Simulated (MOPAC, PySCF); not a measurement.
H$_{6}$N$_{2}$Si$_{2}$, SMILES `N/[SiH]=N/[SiH3]`, neutral singlet in the gas phase. 

Cartesian coordinates (Å):
```xyz
10

N      1.8611    -1.2812    -0.8720
Si     0.8422    -0.6345     0.3108
N     -0.3886     0.3083    -0.0262
Si    -1.6885     1.2050     0.6126
H      2.6479    -1.8825    -0.6521
H      1.7392    -1.1014    -1.8635
H      1.3407    -1.1235     1.6289
H     -1.5603     2.6527     0.2403
H     -2.9905     0.7109     0.0550
H     -1.8032     1.1462     2.1121
```
Charge 0, spin multiplicity 1.

All levels are single points at this geometry (PBE-D3(BJ)/def2-TZVP); Pople sets use spherical d functions. Orbital energies aren't observables, and empty levels follow the basis.

```
level                          HOMO (eV)  LUMO (eV)  gap (eV)  dipole (D)  vertical IE, Delta-SCF (eV)
-----------------------------  ---------  ---------  --------  ----------  ---------------------------
PBE-D3(BJ)/def2-TZVP in PySCF      -5.79      -1.60      4.19        4.75                         8.76
B3LYP/3-21G in PySCF               -6.26      -0.33      5.92        4.34                            –
BP86/6-31G* in PySCF               -5.63      -1.28      4.36        4.65                            –
SVWN5/6-31G* in PySCF              -5.60      -1.36      4.24        4.62                            –
HF/3-21G in PySCF                  -9.46       3.02     12.47        4.70                            –
HF/STO-3G in PySCF                 -5.86       7.99     13.85        2.93                            –
AM1 in MOPAC                       -9.12       0.16      9.27        3.21                            –
PM6 in MOPAC                       -9.66      -0.90      8.76        5.59                            –
PM7 in MOPAC                       -9.56      -0.71      8.86        2.85                            –
```
